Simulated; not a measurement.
Species: neutral lawrencium. Configuration: [Rn] 5f14 7s2 7p1.

All-electron calculation, non-relativistic Kohn-Sham, PBE, spin-unpolarised, spherical densities, point nucleus; relativity is left out, which matters for an element this heavy. Program: a radial shooting solver on a logarithmic mesh with Libxc functionals.

Energy parts (eV):
total: -913293.70
kinetic: 913129.54
electron-nucleus: -2167351.92
Hartree: 355211.04
exchange-correlation: -14282.35

Orbitals (lengths in bohr, moments of r in powers of bohr; <r^-3> diverges for s and p1/2; r(90%) holds 90 % of the orbital's charge):
| orbital | occ. | eigenvalue (eV) | <r^2> | <r^4> | r(90%) | <r^-3> |
|---|---|---|---|---|---|---|
| 1s | 2 | -127012.1 | 0.0002874 | 2.078e-07 | 0.0261 | - |
| 2s | 2 | -22535.06 | 0.004375 | 0.00003191 | 0.0935 | - |
| 2p | 6 | -21886.65 | 0.003203 | 0.00001965 | 0.0829 | 40040 |
| 3s | 2 | -5887.598 | 0.02591 | 0.0009905 | 0.219 | - |
| 3p | 6 | -5562.207 | 0.02350 | 0.0008491 | 0.212 | 9289 |
| 3d | 10 | -4954.097 | 0.01759 | 0.0005288 | 0.189 | 1712 |
| 4s | 2 | -1569.925 | 0.1119 | 0.01761 | 0.448 | - |
| 4p | 6 | -1413.561 | 0.1110 | 0.01767 | 0.449 | 2536 |
| 4d | 10 | -1120.358 | 0.1071 | 0.01728 | 0.449 | 436.0 |
| 4f | 14 | -709.1925 | 0.09433 | 0.01509 | 0.435 | 119.5 |
| 5s | 2 | -346.7579 | 0.4469 | 0.2782 | 0.889 | - |
| 5p | 6 | -281.8327 | 0.4784 | 0.3245 | 0.926 | 660.9 |
| 5d | 10 | -165.8150 | 0.5669 | 0.4796 | 1.02 | 97.82 |
| 5f | 14 | -26.2055 | 1.014 | 1.992 | 1.44 | 16.30 |
| 6s | 2 | -48.1387 | 2.305 | 7.698 | 2.05 | - |
| 6p | 6 | -30.1716 | 2.923 | 12.92 | 2.33 | 95.00 |
| 7s | 2 | -5.0263 | 18.06 | 495.2 | 5.82 | - |
| 7p | 1 | -2.3023 | 29.38 | 1379 | 7.52 | 6.885 |

The highest occupied level is 7p at -2.302 eV. Virial ratio -V/T = 2.00018. For comparison, the ionisation energy in NIST's Atomic Spectra Database is 4.96 eV (measured). In exact Kohn-Sham theory the highest level is minus the ionisation energy, but local and semilocal functionals leave it too shallow, through self-interaction and a potential that decays too fast; potentials with the right tail come closer.

Beside tabulated values, note that spin-unpolarised runs miss the spin-polarisation part of the exchange energy of open shells.

Timing: the calculation behind this needed 0.21 s of wall time on one thread (processor not recorded).
